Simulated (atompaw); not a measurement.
**Au (Z = 79): PAW (atompaw) pseudisation with PBE, non-relativistic reference atom.**

```
Element                 : Au
Generator               : atompaw 4.2.0.5
Type                    : PAW
Functional              : PBE
Relativity              : non-relativistic
Frozen core             : [Xe] 4f14
Valence charge          : 11
Reference configuration : 5d10 6s0 6p0 (charge +1)
Partial waves           : 6s (bound, empty): rc 3.00 bohr; 6s channel at -0.2 Ry: rc 3.00 bohr; 6p (bound, empty): rc 3.00 bohr; 6p channel at 1.2 Ry: rc 3.00 bohr; 5d (bound): rc 3.00 bohr; 5d channel at 0.1 Ry: rc 2.55 bohr
Local potential         : bessel scheme, radius 2.80 bohr
Core correction         : smooth core density matched at 2.30 bohr
Augmentation charge     : sinc compensation charge, radius 3.00 bohr; PAW radius 3.00 bohr; waves and projectors: custom rrkj vanderbiltortho
```

**Question.** Estimate the cutoffs (Ry, on a coarse ladder) from which the occupation-weighted sum of valence levels, in a spherical-Bessel basis at the reference potential, stays within 10 and 1 mRy of its value at 400 Ry.

**Answer.** 12 Ry and 18 Ry.

**Question.** What does a ghost test show?

**Answer.** No extra level below or beside the all-electron valence levels (s, p, d, f tested).

**Question.** Is the overlap operator S = 1 + Σ q|β⟩⟨β| positive definite (Bessel basis up to 400 Ry)?

**Answer.** Yes: its lowest eigenvalue is 0.05 (d channel).

Time and hardware: the atompaw run behind this took 0.66 s on one thread (processor not recorded).
